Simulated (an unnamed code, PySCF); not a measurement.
Gas-phase reaction (SMILES): C=CCC(C)(C)C [4,4-dimethylpent-1-ene] → [CH3] (CH3) + C=CC[C](C)C; the C-C bond at the site shown breaks (other sites are not compared here).

Structures are relaxed separately at B3LYP-D3(BJ)/def2-TZVP in the unnamed code, one conformer each, not searched for the lowest. Correlated levels leave the core frozen unless marked. UHF or UKS for open shells. No spin-orbit coupling. Non-relativistic. Basis-set limits of correlation are two-point, X^-3; Hartree-Fock from the larger set. The bracket is a focal-point correction in the basis named. Thermal terms are rigid-rotor harmonic-oscillator values from B3LYP-D3(BJ) frequencies (unnamed code or PySCF) at 298.15 K and 1 atm. 1 Eh = 627.5095 kcal/mol.

```json
[
 {"species": "C=CCC(C)(C)C", "E, RI-MP2/CBS(cc-pVTZ,cc-pVQZ)+[CCSD(T)-MP2]/cc-pVTZ (unnamed code) (Eh)": "-274.79070", "E, wB97M-V/def2-TZVPD (unnamed code) (Eh)": "-275.09699", "H - E (Eh)": "0.20248"},
 {"species": "[CH3] (CH3)", "E, RI-MP2/CBS(cc-pVTZ,cc-pVQZ)+[CCSD(T)-MP2]/cc-pVTZ (unnamed code) (Eh)": "-39.78133", "E, wB97M-V/def2-TZVPD (unnamed code) (Eh)": "-39.81778", "H - E (Eh)": "0.03371"},
 {"species": "C=CC[C](C)C", "E, RI-MP2/CBS(cc-pVTZ,cc-pVQZ)+[CCSD(T)-MP2]/cc-pVTZ (unnamed code) (Eh)": "-234.85953", "E, wB97M-V/def2-TZVPD (unnamed code) (Eh)": "-235.13113", "H - E (Eh)": "0.15938"}
]
```

Work out ΔE and ΔH at 298.15 K at the first level, then ΔH at the second.


1. ΔE = [(-39.78133) + (-234.85953)] - [(-274.79070)] = 0.14984 Eh = 94.0 kcal/mol at RI-MP2/CBS(cc-pVTZ,cc-pVQZ)+[CCSD(T)-MP2]/cc-pVTZ.
2. The terms H - E add up to -0.00939 Eh, so ΔH = (0.14984 + (-0.00939))×627.5095 = 88.1 kcal/mol.
3. At wB97M-V/def2-TZVPD the same steps give ΔE = 92.9 and ΔH = 87.0 kcal/mol, a shift of -1.1 from the first level.
4. These values are not checked against measurement here, since the tables used lack a sound gas-phase enthalpy of formation for at least one species.
